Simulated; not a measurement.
Geometry optimisation of Cu(PH3)(NCS) (CH₃CuNPS).

```yaml
crystal:
  periodic: [false, false, false]
  atoms:
    - {symbol: Cu, position_ang: [0.002920, 0.007890, -0.206920]}
    - {symbol: P, position_ang: [-0.003810, -0.014180, 2.002880]}
    - {symbol: H, position_ang: [0.095610, 1.158260, 2.725370]}
    - {symbol: H, position_ang: [0.963130, -0.700670, 2.709780]}
    - {symbol: H, position_ang: [-1.079730, -0.523550, 2.703100]}
    - {symbol: N, position_ang: [0.003560, 0.019390, -2.000760]}
    - {symbol: C, position_ang: [0.006830, 0.023330, -3.183350]}
    - {symbol: S, position_ang: [0.011490, 0.029540, -4.750100]}
basis:
  gaussian: {orbitals: def2-SVP}
hamiltonian: {xc: pbe, dispersion: d4}
scf: {lower_state_search: "off"}
output: {orbitals: {seedname: orbitals}}
relax: {f_tol: 0.02, max_steps: 100}
```

```sh
$ dft run in.yaml --threads 4 --pin off --events-out ev --progress --plain --max-ram 3916MiB
```

It prints (some lines left out):

```
Functional definition: PBE
mean field -67308.44993872 eV, -2473.5399119420 hartree, gradient 2.3e-6 eV, S^2 0.000000; 0 other end points of the search recorded, 0 dependent functions left out
relax step   1: F+E_penalty+E_count = -67308.65201351 eV  Δ(F+E_penalty+E_count) = +0.000e0 eV  max|allowed force component| = 2.341e0 eV/Å  Δτ_max = 0.0000 Å  (19 SCF iters, accepted)
mean field -67308.60131024 eV, -2473.5454747426 hartree, gradient 1.1e-6 eV, S^2 0.000000; 0 other end points of the search recorded, 0 dependent functions left out
relax step   2: F+E_penalty+E_count = -67308.80302828 eV  Δ(F+E_penalty+E_count) = -1.510e-1 eV  max|allowed force component| = 8.760e-1 eV/Å  Δτ_max = 0.0557 Å  (23 SCF iters, accepted)
mean field -67308.62280258 eV, -2473.5462645716 hartree, gradient 2.4e-6 eV, S^2 0.000000; 0 other end points of the search recorded, 0 dependent functions left out
relax step   3: F+E_penalty+E_count = -67308.82463312 eV  Δ(F+E_penalty+E_count) = -2.160e-2 eV  max|allowed force component| = 2.202e-1 eV/Å  Δτ_max = 0.0160 Å  (23 SCF iters, accepted)
mean field -67308.62334609 eV, -2473.5462845454 hartree, gradient 1.3e-6 eV, S^2 0.000000; 0 other end points of the search recorded, 0 dependent functions left out
relax step   4: F+E_penalty+E_count = -67308.82514234 eV  Δ(F+E_penalty+E_count) = -5.092e-4 eV  max|allowed force component| = 5.298e-2 eV/Å  Δτ_max = 0.0027 Å  (24 SCF iters, accepted)
mean field -67308.62346355 eV, -2473.5462888620 hartree, gradient 2.0e-6 eV, S^2 0.000000; 0 other end points of the search recorded, 0 dependent functions left out
relax step   5: F+E_penalty+E_count = -67308.82518593 eV  Δ(F+E_penalty+E_count) = -4.359e-5 eV  max|allowed force component| = 9.018e-3 eV/Å  Δτ_max = 0.0014 Å  (15 SCF iters, accepted)
Total energy: -67308.82523742 eV, -2473.5537039148 hartree
Atom 0 at    -0.000013     0.003589    -0.160902 Å, force    -0.000462     0.000094    -0.000003 eV/Å
Atom 1 at    -0.004699    -0.014594     1.987470 Å, force    -0.000065    -0.000050    -0.003545 eV/Å
Atom 2 at     0.101443     1.220511     2.703247 Å, force    -0.000010    -0.000312     0.001005 eV/Å
Atom 3 at     1.014883    -0.734889     2.687969 Å, force    -0.000250     0.000253     0.001173 eV/Å
Atom 4 at    -1.135295    -0.548200     2.684674 Å, force     0.000339     0.000209     0.001312 eV/Å
Atom 5 at     0.003386     0.017728    -1.963174 Å, force     0.000832    -0.001130     0.006132 eV/Å
Atom 6 at     0.007498     0.023734    -3.167471 Å, force    -0.000341     0.001028    -0.009018 eV/Å
Atom 7 at     0.012797     0.032130    -4.771813 Å, force    -0.000043    -0.000093     0.002945 eV/Å
Dipole moment:    -0.004880    -0.015363     2.079785 e Å
Checks for a lower state left out: stability, starts, cluster_reference, orbital_swaps, neighbouring_geometries, increment
```

It took 4.9 s on 4 threads of Arm Neoverse V2 on a shared host.

The relaxation made no stability test and no search for a lower SCF solution.
